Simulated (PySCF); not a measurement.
A TDDFT job was run through a driver script with this input:

```
{"job": {"kind": "uv", "xc": "B3LYP", "basis": "def2-SVPD", "ip": true, "nstates": 10}, "charge": 0, "multiplicity": 1}
Hf    -0.286781     0.452244    -1.302087
C      0.879498    -0.709898     0.619531
O      1.957906    -1.461416     0.363133
C      0.942518     0.686420     0.842208
C     -0.387004     1.149931     1.051300
C     -1.263374     0.050323     0.925501
C     -0.485410    -1.101802     0.631365
H      1.691372    -2.274040    -0.084785
H      1.855011     1.278489     0.861168
H     -0.677676     2.180484     1.255413
H     -2.348359     0.080234     1.008478
H     -0.862149    -2.109231     0.458008
Cl     1.251239     2.057747    -2.083431
Cl    -2.429935     1.174932    -1.967380
Cl     0.130384    -1.530527    -2.534443
```

The program printed:

```
coarse grid: 71232 points
cycle   1  E = -1696.6401531682  dE = -1.091e+01  |g| = 1.311e+00  |ddm| = 1.327e+01
cycle   2  E = -1696.1319562962  dE =  5.082e-01  |g| = 1.769e+00  |ddm| = 7.166e+00
cycle   3  E = -1697.1012535092  dE = -9.693e-01  |g| = 1.907e-01  |ddm| = 4.836e+00
cycle   4  E = -1697.1084107084  dE = -7.157e-03  |g| = 1.050e-01  |ddm| = 7.560e-01
cycle   5  E = -1697.1109018864  dE = -2.491e-03  |g| = 4.704e-02  |ddm| = 3.368e-01
cycle   6  E = -1697.1114398816  dE = -5.380e-04  |g| = 1.056e-02  |ddm| = 1.434e-01
cycle   7  E = -1697.1114661595  dE = -2.628e-05  |g| = 2.409e-03  |ddm| = 3.099e-02
cycle   8  E = -1697.1114674808  dE = -1.321e-06  |g| = 9.876e-04  |ddm| = 7.292e-03
final grid: 144720 points
cycle   9  E = -1697.1110867853  dE =  2.864e-07  |g| = 1.788e-03  |ddm| = 3.103e-02
cycle  10  E = -1697.1110841846  dE =  2.601e-06  |g| = 3.497e-03  |ddm| = 1.174e-02
cycle  11  E = -1697.1110876464  dE = -3.462e-06  |g| = 3.318e-04  |ddm| = 8.056e-03
cycle  12  E = -1697.1110876754  dE = -2.892e-08  |g| = 4.377e-05  |ddm| = 8.420e-04
cycle  13  E = -1697.1110876758  dE = -4.579e-10  |g| = 1.226e-05  |ddm| = 1.279e-04
converged SCF energy = -1697.1110876758

Static polarisability (au): isotropic 135.508, principal 131.220 133.363 141.941

Singlet excitations
state   eV       nm        f      main configurations
  1   4.2948    288.7   0.00960   H->L 0.87, H->L+1 0.09
  2   4.3675    283.9   0.01460   H->L+1 0.87, H->L 0.09
  3   4.6246    268.1   0.01351   H->L+2 0.94
  4   4.8667    254.8   0.02525   H-1->L 0.87
  5   4.9119    252.4   0.01403   H-1->L+1 0.90
  6   5.2118    237.9   0.02030   H-1->L+2 0.94
  7   5.8112    213.4   0.01997   H-2->L 0.77, H-3->L 0.17
  8   5.8754    211.0   0.02108   H-2->L+1 0.78, H-3->L+1 0.14
  9   5.9726    207.6   0.01709   H->L+3 0.33, H-3->L 0.31, H-3->L+1 0.10
 10   5.9835    207.2   0.00349   H->L+3 0.39, H-3->L 0.34, H-4->L+1 0.10

Triplet excitations (Tamm-Dancoff, eV): 3.8780 4.0065 4.4092 4.5338
Vertical ionisation energy (delta-SCF) = 9.0903 eV
Vertical electron affinity (delta-SCF) = 0.3652 eV
```

Computed, not measured: TDDFT B3LYP/def2-SVPD, vertical, gas phase, core orbitals frozen in the response, def2 core potentials past Kr in PySCF 2.14.0, density-fitted response routines. Isolated species at its PBE0-D3(BJ)/def2-SVP geometry, gas phase. Atoms past krypton carry effective core potentials; spin–orbit coupling is left out.

Problem. How much of the mean polarisability do the listed states account for?

Solution. The sum over states Σ f/ΔE² (ΔE in hartree) gives 4.51 au, 3% of the total; the rest comes from higher roots of the same response equations.

Problem. What transition dipole goes with state 4?

Solution. |μ|² = 3f / (2ΔE) = 3 × 0.0253 / (2 × 0.1788) = 0.212 au, so |μ| = 1.17 D.

Problem. What share of the summed oscillator strength falls to the strongest level in this window?

Solution. State 4 at 255 nm: 0.0253 of 0.1589, or 16%.

Problem. Give the energy of state 5 in hartree, cm⁻¹ and kJ/mol.

Solution. 0.18051 hartree, 39617 cm⁻¹, 473.9 kJ/mol.

Problem. Which orbital energies lie behind H and L?

Solution. HOMO -7.26 eV and LUMO -2.04 eV, a gap of 5.22 eV; state 1 differs from that by -0.92 eV.

Problem. Write the structure that the coordinates describe.

Solution. Hf(C5H4OH)Cl3, `O[c-]12->[Hf+]345([Cl])([Cl])([Cl])<-[cH]([cH]->3[cH]->41)[cH]->52` (C5H5Cl3HfO), point group C1.

The SCF starts on a coarse grid; the energy jumps when the final grid takes over, and dE counts afresh there. H and L stand for HOMO and LUMO.

Cost: the TDDFT B3LYP/def2-SVPD run behind this (15 atoms in its input) needed 7 min of wall time on one thread of Arm Neoverse V1, with a peak memory of 1.5 GiB. The host was shared with other jobs, which can slow a run.
